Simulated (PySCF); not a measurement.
The aim was a calculation of rubidium atom (Rb), doublet (core potentials on Rb) with PySCF with M06/def2-TZVP.

PySCF was given this input:
```python
from pyscf import gto, scf, dft

mol = gto.M(
    atom='''
Rb    0.000000    0.000000    0.000000
''',
    basis='def2-tzvp',
    ecp={'Rb': 'def2-tzvp'},
    charge=0,
    spin=1,
    verbose=4,
)

mf = dft.UKS(mol)
mf.xc = 'm60'
mf.kernel()
mf.analyze()
```

What the program printed (banner, timings and long lists left out):

```
[INPUT] spin (= nelec alpha-beta = 2S) = 1
[INPUT] symmetry False subgroup None
[INPUT] Mole.unit = angstrom
[INPUT] Symbol           X                Y                Z      unit          X                Y                Z       unit  Magmom
[INPUT]  1 Rb     0.000000000000   0.000000000000   0.000000000000 AA    0.000000000000   0.000000000000   0.000000000000 Bohr   0.0

nuclear repulsion = 0
number of shells = 13
number of NR pGTOs = 43
number of NR cGTOs = 33
basis = def2-tzvp
ecp = {'Rb': 'def2-tzvp'}

******** <class 'pyscf.dft.uks.UKS'> ********
method = UKS
initial guess = minao
damping factor = 0
level_shift factor = 0
DIIS = <class 'pyscf.scf.diis.CDIIS'>
diis_start_cycle = 1
diis_space = 8
diis_damp = 0
SCF conv_tol = 1e-09
SCF conv_tol_grad = None
SCF max_cycles = 50
direct_scf = True
direct_scf_tol = 1e-13
number electrons alpha = 5  beta = 4
XC library pyscf.dft.libxc version 7.1.2
    S. Lehtola, C. Steigemann, M. J. T. Oliveira, and M. A. L. Marques,  SoftwareX 7, 1–5 (2018)
XC functionals = m60
Traceback (most recent call last):
  File "input.py", line 16, in <module>
  File "<string>", line 2, in kernel
  File "site-packages/pyscf/scf/hf.py", line 2089, in scf
  File "site-packages/pyscf/dft/uks.py", line 184, in dump_flags
  File "site-packages/pyscf/dft/rks.py", line 367, in dump_flags
  File "site-packages/pyscf/dft/libxc.py", line 301, in xc_reference
  File "site-packages/pyscf/dft/libxc.py", line 1435, in _get_xc
  File "site-packages/pyscf/dft/libxc.py", line 1426, in _get_system_xc
  File "site-packages/pyscf/dft/libxc.py", line 1279, in __init__
  File "site-packages/pyscf/dft/libxc.py", line 686, in parse_xc
  File "site-packages/pyscf/dft/libxc.py", line 637, in parse_token
KeyError: "LibXCFunctional: name 'M60' not found."
```

Problem. What went wrong, and how is it mended?

Solution. The functional is misspelt as m60. The program stops before any SCF cycle: `KeyError: "LibXCFunctional: name 'M60' not found."`. Mend: type m06.
```diff
 mf = dft.UKS(mol)
-mf.xc = 'm60'
+mf.xc = 'm06'
 mf.kernel()
```
The mended run converges to -24.04152 Eh.
